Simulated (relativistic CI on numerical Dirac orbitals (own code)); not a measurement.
Electric-dipole transitions in Ds8+

Calculated at this level of theory: Dirac-Coulomb-Breit CI, separate exchange-only KLI orbitals for each configuration, model QED (radiative potential, 1s self-energy scaled to tabulated hydrogen-like ionisation energies), unscaled Slater integrals (own radial code, finite nucleus).

Configuration list (outside the closed core [Xe] 4f14 5d10 5f14 6s2): 6p6 6d2, 6p6 6d 7s, 6p6 7s2, 6p6 6d 6f, 6p6 6d 7p, 6p6 7s 7p, 6p5 6d3, 6p6 6f2, 6p6 6f 7s, 6p6 7p2, 6p6 6d 6g, 6p6 6d 7d, 6p6 6d 8s, 6p6 5g 7s, 6p6 6f 7p. Double excitations out of closed p, d and f shells are left out; levels of such configurations are missing from the list, as are those of other unlisted configurations, and high levels can miss mixing partners.

```tsv
λ vac (nm)	Lower	Upper	A (s⁻¹)	log gf	S velocity/length
13.296	6p6 6d2 3F_2 [1]	6p5 6d3 3D°_1 [199]	4.42e+11	0.55	0.68
13.966	6p6 6d2 3F_2 [1]	6p5 6d3 5G°_2 [190]	3.93e+11	0.76	0.67
14.176	6p6 6d2 3F_3 [3]	6p5 6d3 3G°_4 [194]	1.11e+11	0.48	0.71
14.308	6p6 6d2 3F_3 [3]	6p5 6d3 5G°_3 [191]	1.15e+11	0.39	0.67
14.338	6p6 6d2 3F_4 [5]	6p5 6d3 1H°_5 [196]	1.32e+11	0.65	0.71
20.071	6p6 6d2 3F_3 [3]	6p5 6d3 1G°_4 [148]	5.19e+10	0.45	0.63
20.482	6p6 6d2 3P_0 [2]	6p5 6d3 3P°_1 [141]	1.08e+11	0.31	0.62
20.494	6p6 6d2 3F_3 [3]	6p5 6d3 3D°_3 [144]	9.86e+10	0.64	0.60
20.816	6p6 6d2 3F_3 [3]	6p5 6d3 1F°_3 [140]	7.50e+10	0.53	0.60
20.921	6p6 6d2 3P_0 [2]	6p5 6d3 3D°_1 [134]	1.39e+11	0.44	0.61
21.070	6p6 6d2 3P_2 [4]	6p5 6d3 1D°_2 [143]	1.27e+11	0.62	0.63
21.196	6p6 6d2 3F_3 [3]	6p5 6d3 3D°_3 [135]	5.80e+10	0.44	0.65
21.296	6p6 6d2 3F_2 [1]	6p5 6d3 3G°_3 [119]	3.34e+11	1.20	0.67
21.319	6p6 6d2 3P_2 [4]	6p5 6d3 3D°_2 [139]	1.89e+11	0.81	0.63
21.327	6p6 6d2 1G_4 [7]	6p5 6d3 3D°_3 [150]	2.24e+11	1.03	0.59
21.347	6p6 6d2 3F_3 [3]	6p5 6d3 3G°_4 [133]	7.10e+10	0.64	0.69
21.355	6p6 6d2 3F_4 [5]	6p5 6d3 1F°_3 [140]	7.97e+10	0.58	0.57
21.369	6p6 6d2 3P_1 [6]	6p5 6d3 3P°_1 [141]	2.12e+11	0.64	0.64
21.415	6p6 6d2 3F_2 [1]	6p5 6d3 3G°_3 [116]	7.17e+10	0.54	0.66
21.438	6p6 6d2 3F_3 [3]	6p5 6d3 3D°_2 [132]	1.30e+11	0.65	0.60
21.635	6p6 6d2 3P_2 [4]	6p5 6d3 3D°_3 [135]	9.05e+10	0.65	0.67
21.638	6p6 6d2 1G_4 [7]	6p5 6d3 1G°_4 [148]	2.62e+11	1.22	0.61
21.664	6p6 6d2 3P_2 [4]	6p5 6d3 3D°_1 [134]	1.38e+11	0.46	0.63
21.750	6p6 6d2 3F_2 [1]	6p5 6d3 3F°_2 [111]	2.50e+11	0.95	0.62
21.755	6p6 6d2 3F_4 [5]	6p5 6d3 3D°_3 [135]	1.05e+11	0.72	0.62
21.914	6p6 6d2 3F_4 [5]	6p5 6d3 3G°_4 [133]	2.16e+11	1.15	0.64
22.074	6p6 6d2 3P_1 [6]	6p5 6d3 3D°_2 [132]	8.18e+10	0.48	0.63
22.264	6p6 6d2 3F_4 [5]	6p5 6d3 1H°_5 [131]	2.92e+11	1.38	0.67
22.537	6p6 6d2 3P_2 [8]	6p5 6d3 1D°_2 [143]	1.04e+11	0.60	0.65
22.589	6p6 6d2 3F_3 [3]	6p5 6d3 3G°_3 [119]	5.04e+10	0.43	0.67
22.700	6p6 6d2 3F_3 [3]	6p5 6d3 3G°_4 [117]	1.46e+11	1.01	0.67
24.210	6p6 6d2 1G_4 [7]	6p5 6d3 3G°_5 [124]	1.53e+11	1.17	0.70
25.832	6p6 6d 7s 3D_1 [10]	6p6 6f 7s 3F°_2 [136]	8.54e+10	0.63	0.89
25.913	6p6 6d 7p 3F°_2 [14]	6p6 6f 7p 3G_3 [152]	8.44e+10	0.77	0.93
26.015	6p6 6d 7s 3D_2 [11]	6p6 6f 7s 3F°_3 [137]	6.53e+10	0.67	0.90
27.265	6p6 6d 7s 1D_2 [13]	6p6 6f 7s 1F°_3 [146]	8.10e+10	0.80	0.82
27.286	6p6 6d 7p 3F°_4 [24]	6p6 6f 7p 3G_5 [186]	7.44e+10	0.96	0.87
27.623	6p6 6d 7p 3P°_2 [17]	6p6 6f 7p 3D_3 [155]	8.31e+10	0.82	0.82
27.688	6p6 6d2 1G_4 [7]	6p5 6d3 3G°_5 [78]	2.77e+10	0.54	0.75
27.752	6p6 6d 7s 3D_3 [12]	6p6 6f 7s 3F°_4 [138]	9.10e+10	0.98	0.89
27.902	6p6 6d 7p 3F°_3 [18]	6p6 6f 7p 3G_4 [154]	8.12e+10	0.93	0.88
38.075	6p6 6d2 1G_4 [7]	6p6 6d 7p 3D°_3 [25]	2.09e+10	0.50	0.81
54.775	6p6 6d 7s 3D_3 [12]	6p6 6d 7p 3F°_4 [24]	1.27e+10	0.71	0.87
71.327	6p6 6d 7p 3F°_3 [21]	6p6 6d 7d 3G_4 [91]	1.06e+10	0.86	0.87
71.449	6p6 6d 7p 3F°_4 [24]	6p6 6d 7d 3G_5 [115]	1.12e+10	0.98	0.88
```

Terms are leading LS components. Brackets give the number of a level in order of energy, since labels repeat. The list gives strong lines, with weight on those to low levels, among the lowest 200 of 240 levels, so that lines to higher ones, which can be the strongest, are missing. Levels whose partners in the same complex of configurations lie outside the list can be far off, and so can their lines. Rates are taken at the computed energies, electric ones in the length gauge. A velocity-to-length ratio far from 1 marks an uncertain rate.

At this charge configurations can still be misplaced by up to about 7 % of their energy. Terms inside the open d or f shell come out 10 to 20 % too wide with unscaled integrals. Levels and lines within the n = 5 or 6 shells can be off by up to 10 % or somewhat more, and those that change n by about 2 %, since core polarisation is missing.

LS names give the leading component of a level, which can be under half, so a name can repeat, a term be missing and a line seem to break the LS rules.

The run behind this needed 2.2 s on one thread of Arm Neoverse V1. The host was shared with other jobs.
